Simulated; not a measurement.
Results of a calculation; reference values are marked as such.
At4+, 81 electrons, occupied as [Xe] 4f14 5d9 6s2 6p1 6d1 (not the ground configuration). Code: a radial shooting solver on a logarithmic mesh with Libxc functionals. Model: Dirac Kohn-Sham, exchange-only PBE, spin-unpolarised, spherical densities, point nucleus; open shells are shared between the two j in proportion to 2j + 1.

Radial electron density D(r) = 4 pi r^2 rho(r):

```
   r/bohr * D(r) (the largest magnitude, 161, reaches the edge; | marks zero)
 0.002816 |                  *
 0.003305 |                      *
 0.003848 |                          *
 0.004515 |                              *
 0.005256 |                                 *
 0.006168 |                                     *
 0.007181 |                                       *
 0.008427 |                                         *
  0.00981 |                                          *
  0.01151 |                                          *
   0.0134 |                                         *
  0.01573 |                                       *
  0.01831 |                                     *
  0.02149 |                                     *
  0.02501 |                                       *
  0.02935 |                                           *
  0.03417 |                                                *
   0.0401 |                                                    *
  0.04669 |                                                      *
  0.05479 |                                                    *
  0.06378 |                                                *
  0.07485 |                                            *
  0.08713 |                                           *
   0.1023 |                                              *
    0.119 |                                                  *
   0.1397 |                                                   *
   0.1626 |                                             *
   0.1908 |                                    *
   0.2222 |                              *
   0.2607 |                               *
   0.3035 |                                  *
   0.3562 |                                  *
   0.4146 |                             *
   0.4866 |                    *
   0.5665 |              *
   0.6648 |          *
   0.7739 |         *
   0.9082 |       *
    1.057 |     *
    1.241 |   *
    1.444 |  *
    1.695 | *
    1.973 |*
    2.316 |*
    2.696 *
    3.163 *
    3.683 *
    4.322 *
    5.031 *
    5.904 *
    6.873 *
    8.066 *
```

D(r) has 4 maxima, at r = 0.0101, 0.0471, 0.131, 0.331 bohr, and minima at 0.0202, 0.0837, 0.237 bohr, inside which lie 2.04, 11.02, 30.14 electrons.

Time and hardware: the calculation behind this took 0.23 s of wall time on one thread of Arm Neoverse V2. The host was shared with other jobs.
